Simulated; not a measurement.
Stepwise reaction of `CC(=O)O[Si](Cl)(Cl)OC(C)=O` with hydrogen fluoride, as a gas-phase model of exchange steps in deposition or etching. ΔE in kJ/mol.

Calculated with an electronic-structure code (gas phase, PBE0-D4/def2-TZVP geometries, no zero-point term in ΔE). CBS: MP2 limit from def2 TZ/QZ plus the TZ coupled-cluster correction, frozen cores. This one scheme is used for every species. DFT in def2-TZVPP. B3LYP here is the variant with VWN-RPA as its local correlation; programs differ in this. One conformer a species, not always the lowest.

```csv
step,reaction,PBE-D4,B3LYP-D4,ωB97M-V,CCSD(T)/CBS
1,`CC(=O)O[Si](Cl)(Cl)OC(C)=O` + H–F → `CC(=O)O[Si](F)(Cl)Cl` + `CC(=O)O`,-53.6,-49.1,-52.0,-46.5
2,`CC(=O)O[Si](F)(Cl)Cl` + H–F → `F[Si](F)(Cl)Cl` + `CC(=O)O`,-58.5,-56.0,-58.7,-53.0
```

(1) By hand: ΔE of the 2 steps together at CCSD(T)/CBS.

Results:

(1) (-46.5) + (-53.0) = -99.5 kJ/mol, or -49.8 kJ/mol a step.

In ΔE each step is lower than the one before. All are downhill at CCSD(T)/CBS. PBE-D4 differs from CCSD(T)/CBS by -7.1 to -5.5 kJ/mol a step. Only this route is followed, and other bonds may react first. Isolated molecules leave out the surface, adducts and barriers. Largest T1 diagnostic: 0.015.

Wall-clock times of runs on species here: PBE0-D4/def2-TZVP vibrational analysis (4 runs), 1.2 s to 2.8 min each. They ran on 2 threads of AMD EPYC 7R13 (where recorded), plus one NVIDIA H100 GPU for 2 of the runs. Some shared hosts and GPUs; development build.
